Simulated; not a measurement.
Start from `C[B]([GeH3])[AlH][F]` and change one atom or group to get `C[BH][AlH][F]`.

PBE0-D4/def2-TZVP geometries, multiplicity 1. Each molecule was computed in one conformer, which needn't be the lowest.

Scalar relativity is left out up to krypton.

```json
{"property": "LUMO energy (PBE/def2-TZVPP) / eV", "`C[B]([GeH3])[AlH][F]`": "-3.32"}
{"property": "LUMO energy (ωB97M-V/def2-TZVPP) / eV", "`C[B]([GeH3])[AlH][F]`": "-0.43"}
{"property": "LUMO energy (PBE0/def2-TZVPP) / eV", "`C[B]([GeH3])[AlH][F]`": "-2.40"}
{"property": "HOMO energy (PBE/def2-TZVPP) / eV", "`C[B]([GeH3])[AlH][F]`": "-5.92"}
{"property": "HOMO–LUMO gap (PBE/def2-TZVPP) / eV", "`C[B]([GeH3])[AlH][F]`": "2.60"}
{"property": "HOMO–LUMO gap (PBE0/def2-TZVPP) / eV", "`C[B]([GeH3])[AlH][F]`": "4.63"}
```

Problem. What does the change do to each property? (Best estimate.)

Solution. The program gave:
```json
{"property": "LUMO energy (PBE/def2-TZVPP) / eV", "`C[BH][AlH][F]`": "-2.99", "shift": "0.33"}
{"property": "LUMO energy (ωB97M-V/def2-TZVPP) / eV", "`C[BH][AlH][F]`": "-0.08", "shift": "0.35"}
{"property": "LUMO energy (PBE0/def2-TZVPP) / eV", "`C[BH][AlH][F]`": "-2.01", "shift": "0.39"}
{"property": "HOMO energy (PBE/def2-TZVPP) / eV", "`C[BH][AlH][F]`": "-6.09", "shift": "-0.17"}
{"property": "HOMO–LUMO gap (PBE/def2-TZVPP) / eV", "`C[BH][AlH][F]`": "3.10", "shift": "0.50"}
{"property": "HOMO–LUMO gap (PBE0/def2-TZVPP) / eV", "`C[BH][AlH][F]`": "5.27", "shift": "0.64"}
```

With PBE0 the HOMO falls by 0.26 eV and the LUMO rises by 0.39 eV, so the gap widens by about 0.65 eV. PBE moves the HOMO by -0.17 eV and ωB97M-V by -0.34 eV. The zero-point energy changes by -39.3 kJ/mol with -9 modes.

Wall times of runs on species here (9 to 12 atoms): PBE0-D4/def2-TZVPP single point (2 runs), 2.2 to 6 s each; B97M-V/def2-TZVPP single point (2 runs), 8 to 15 s each; wB97M-V/def2-TZVPP single point (2 runs), 9.5 to 20 s each; PBE0-D4/def2-TZVP relaxation (2 runs), 34 to 54 s each; PBE0-D4/def2-TZVP vibrational analysis (2 runs), 88 s to 4.2 min each. They ran on 2 to 4 threads of Arm Neoverse V1 or Arm Neoverse V2. The hosts were shared with other jobs. The program was a development build.
